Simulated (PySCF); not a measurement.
Electrostatic solvation of a mixed set.

Computed with PySCF at PBE0/pcSseg-1, non-relativistic, each on one gas-phase PBE0-D3(BJ)/def2-SVP geometry that isn't relaxed in the solvent. The solvent is an IEF-PCM continuum (Bondi radii, 1.10 Å for H, scaled by 1.2). The model holds no explicit solvent molecules, cavitation or dispersion. Spin–orbit coupling is left out although an atom past zinc is present.

Question: Order them by E(solvent) − E(gas) in chloroform (ε = 4.711), most negative first (kJ/mol).
A. `[GeH3:1][GeH2:2][SiH2:3][c:4]1[cH:5][cH:6][cH:7][o:8]1` with Ge1–Ge2–Si3–C4 172°, Ge2–Si3–C4–C5 -126°
B. `[OH:1][CH2:2][P:3]1(=[S:4])[CH2:5][CH2:6][CH2:7][CH2:8][CH2:9][CH2:10]1` with H–O1–C2–P3 -44°, O1–C2–P3–S4 51°, C2–P3–C5–C6 -170°, P3–C5–C6–C7 -77°, C5–C6–C7–C8 59°, C6–C7–C8–C9 -74°
C. `[CH2:1]=[CH:2][CH2:3][N:4]([CH3:5])/[N:6]=[CH:7]\[CH3:8]` with C1–C2–C3–N4 136°, C2–C3–N4–C5 85°, C3–N4–N6–C7 -50°
D. `[AlH3-][Br]`
E. triethylenediamine (`C1CN2CCN1CC2`)
F. `[CH2:1]=[CH:2][CH2:3][P@:4](=[O:5])([CH2:6][CH3:7])[CH2:8][S:9][CH3:10]` with C1–C2–C3–P4 119°, C2–C3–P4–O5 58°, C3–P4–C6–C7 -57°, C3–P4–C8–S9 172°, P4–C8–S9–C10 71°
G. `[CH2:1]=[C:2]([Br:3])[CH:4]=[O:5]` with C1–C2–C4–O5 -1° (2-bromoacrolein)

Answer: D (-175.3), F (-31.3), B (-28.8), C (-16.1), E (-14.6), G (-12.4), A (-7.8).

```csv
SMILES,charge,ΔE (kJ/mol),polarisation term (kJ/mol),HOMO shift (eV),dipole gas (D),dipole solvent (D),atoms
[AlH3-][Br],-1,-175.3,-175.9,-3.74,–,–,5
C=CC[P@](=O)(CC)CSC,0,-31.3,-35.2,-0.03,2.95,3.89,25
OCP1(=S)CCCCCC1,0,-28.8,-33.8,-0.19,4.73,6.15,25
C=CCN(C)/N=C\C,0,-16.1,-17.8,-0.08,1.58,2.04,20
C1CN2CCN1CC2,0,-14.6,-15.7,-0.01,0.00,0.00,20
C=C(Br)C=O,0,-12.4,-13.8,+0.11,1.56,1.84,8
[GeH3][GeH2][SiH2]c1ccco1,0,-7.8,-8.4,+0.04,1.27,1.43,18
```

The ion comes first with 175.3 kJ/mol, the neutral species gain 31.3 at most. Over the 6 neutral species the correlation coefficient of ΔE with the squared gas-phase dipole is -0.77. The polarisation term is half the interaction of the solute with the induced surface charges. No dipole is given for ions, as it depends on the origin.

Timing: 14 timed runs behind this (PBE0/pcSseg-1 NMR shielding; inputs of 5 to 25 atoms) took 4.8 s to 2.4 min of wall time each (median 49 s), on one thread of various Arm Neoverse and Intel Xeon processors (where recorded). Some hosts were shared, so the times are rough.
